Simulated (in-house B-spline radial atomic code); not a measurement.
Values are calculated unless marked as measured or tabulated.
Extrapolating the RPA correlation energy in partial waves: the livermorium ion Lv⁴⁺

All-electron RPA on Hartree-Fock orbitals from a B-spline radial code for spherical atoms, scalar-relativistic (spin-free one-electron X2C), finite nucleus, configuration [Rn] 5f14 6d10 7s2. The configuration is carried over from the isoelectronic series. Without the two-electron picture change, the correlation of inner shells comes somewhat too large for so heavy an element. With empty states up to angular momentum L the sums are:

```json
{"L": "5", "E_c(L) (hartree)": "-8.787416"}
{"L": "6", "E_c(L) (hartree)": "-9.508165"}
{"L": "7", "E_c(L) (hartree)": "-9.906465"}
```

For large l each further wave adds A/(l + 1/2)⁴, because the basis must build the cusp where two electrons meet.

Task: Estimate the limit from L = 6 and L = 7.

Result: Wave 7 adds -0.398300, against a sum of (l + 1/2)⁻⁴ of 3.16049e-04, so A = -1260.2. The sum over l > 7 is ζ(4, 8.5) = 6.4602e-04, close to 1/(3 × 8³) = 6.5104e-04. The tail is -0.814148 and the limit -10.72061 hartree.

Task: How good is the estimate?

Result: A run to L = 11 sums to -10.42069 and extrapolates to -10.60764 hartree, 20.62 millihartree from the run before, so it has not settled and is itself too deep. The estimate differs from that by -112.97 millihartree, while the bare sum at L = 7 misses 701.2 millihartree (6.6 %).

Timing: 7 timed runs behind this needed 6.5 to 13 s of wall time each (median 9.7 s), on one thread (processor not recorded).
